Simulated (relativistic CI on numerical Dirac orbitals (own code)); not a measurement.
Calculated levels, Bh LXIII

Method of calculation: Dirac-Coulomb-Breit CI, KLI orbitals optimised for each configuration, model QED (radiative potential, 1s self-energy scaled to tabulated hydrogen-like ionisation energies), unscaled Slater integrals (own radial code, finite nucleus).

Configurations in the expansion (outside the closed core [Ar] 3d10): 4s2 4p6 4d9, 4s2 4p6 4d8 4f, 4s2 4p5 4d10, 4s2 4p5 4d9 4f, 4s 4p6 4d10, 4s 4p6 4d9 4f, 4s2 4p6 4d8 5s, 4s2 4p6 4d7 4f 5s, 4s2 4p6 4d8 5p, 4s2 4p6 4d8 5d, 4s2 4p5 4d9 5s, 4s2 4p6 4d7 5s2, 4s2 4p6 4d6 4f 5s2, 4s2 4p5 4d7 4f 5s2, 4s 4p6 4d7 4f 5s2. Double excitations out of closed p, d and f shells are left out; levels of such configurations are missing from the list, as are those of other unlisted configurations, and high levels can miss mixing partners.

The lowest level is 4s2 4p6 4d9 2D_5/2, with 100 % of that term; Hund's rules for 4s2 4p6 4d9 give 2D with J = 5/2, in agreement.

| No. | Configuration | Term | J | E (10³ cm⁻¹) | % | Next component (%) | Landé g |
| --- | --- | --- | --- | --- | --- | --- | --- |
| 1 | 4s2 4p6 4d9 | 2D | 5/2 | 0.0 | 100 |  | 1.189 |
| 2 | 4s2 4p6 4d9 | 2D | 3/2 | 969.4 | 100 |  | 0.788 |
| 3 | 4d8(1D) 4f | 2F° | 5/2 | 2831.8 | 29 | 26 4D° | 1.132 |
| 4 | 4d8(3F) 4f | 4P° | 3/2 | 2853.6 | 35 | 20 4D° | 1.475 |
| 5 | 4d8(3F) 4f | 4F° | 7/2 | 2863.4 | 38 | 21 2G° | 1.131 |
| 6 | 4d8(3F) 4f | 2I° | 13/2 | 2885.9 | 46 | 31 4I° | 1.060 |
| 7 | 4d8(3F) 4f | 4G° | 9/2 | 2902.9 | 32 | 24 2H° | 1.088 |
| 8 | 4d8(1D) 4f | 2F° | 5/2 | 2909.9 | 38 | 20 4F° | 1.081 |
| 9 | 4d8(3F) 4f | 4H° | 11/2 | 2921.4 | 35 | 31 2H° | 1.085 |
| 10 | 4d8(1D) 4f | 2G° | 7/2 | 2952.3 | 34 | 23 4F° | 1.058 |
| 11 | 4d8(1D) 4f | 2D° | 3/2 | 2961.3 | 47 | 25 4D° | 0.903 |
| 12 | 4d8(1D) 4f | 2H° | 9/2 | 2986.2 | 37 | 26 2G° | 1.024 |
| 13 | 4d8(1D) 4f | 2P° | 1/2 | 2994.1 | 50 | 46 4D° | 0.404 |
| 14 | 4d8(1S) 4f | 2F° | 5/2 | 3089.6 | 54 | 23 4G° | 0.880 |
| 15 | 4d8(3F) 4f | 4I° | 15/2 | 3156.0 | 82 | 18 2K° | 1.166 |
| 16 | 4d8(3F) 4f | 2P° | 1/2 | 3162.9 | 46 | 32 2S° | 1.296 |
| 17 | 4d8(3F) 4f | 2G° | 9/2 | 3168.8 | 53 | 32 4F° | 1.156 |
| 18 | 4d8(3F) 4f | 4H° | 13/2 | 3188.7 | 68 | 29 2I° | 1.169 |
| 19 | 4d8(3F) 4f | 2F° | 7/2 | 3216.2 | 50 | 24 4D° | 1.149 |
| 20 | 4d8(1D) 4f | 2H° | 11/2 | 3219.9 | 47 | 46 4G° | 1.155 |
| 21 | 4d8(1D) 4f | 2P° | 3/2 | 3238.9 | 37 | 25 2D° | 1.202 |
| 22 | 4d8(1D) 4f | 2G° | 9/2 | 3274.4 | 46 | 37 4F° | 1.154 |
| 23 | 4d8(1D) 4f | 2D° | 5/2 | 3302.9 | 48 | 26 2F° | 1.126 |
| 24 | 4d8(3F) 4f | 4G° | 11/2 | 3305.9 | 50 | 41 2H° | 1.157 |
| 25 | 4d8(3P) 4f | 2D° | 3/2 | 3335.5 | 38 | 34 2P° | 1.156 |
| 26 | 4d8(1S) 4f | 2F° | 7/2 | 3402.2 | 53 | 21 4D° | 1.142 |
| 27 | 4d8(1G) 4f | 2F° | 5/2 | 3414.6 | 27 | 23 2D° | 1.137 |
| 28 | 4d8(1D) 4f | 2F° | 7/2 | 3415.2 | 26 | 22 4F° | 1.097 |
| 29 | 4s2 4p5 4d10 | 2P° | 3/2 | 3570.2 | 62 | 12 4s2 4p6 4d8 4f 2P° | 1.346 |
| 30 | 4d8(3P) 4f | 4F° | 3/2 | 3772.2 | 75 | 13 2D° | 0.557 |

Energies count from the lowest computed level; ° marks odd parity. Percentages are summed over parent terms; the parents shown are those of the largest component, closed shells are left out there.

The mean weight of the leading LS term, summed over parents, in these 30 levels is 49 %, and that of the leading jj configuration (from the same eigenvectors) 96 %, so jj coupling describes them better and the LS labels are nominal.

At this charge energies of transitions that change n are usually good to better than 1 %, and those within a shell (Δn = 0) to a few per cent.

LS names give the leading component of a level, which can be under half, so a name can repeat, a term be missing and a line seem to break the LS rules.

Run time: the run behind this needed 1.8 s (wall time) on one thread of Intel Xeon Platinum 8488C (Sapphire Rapids). The host was shared, so the time is rough.
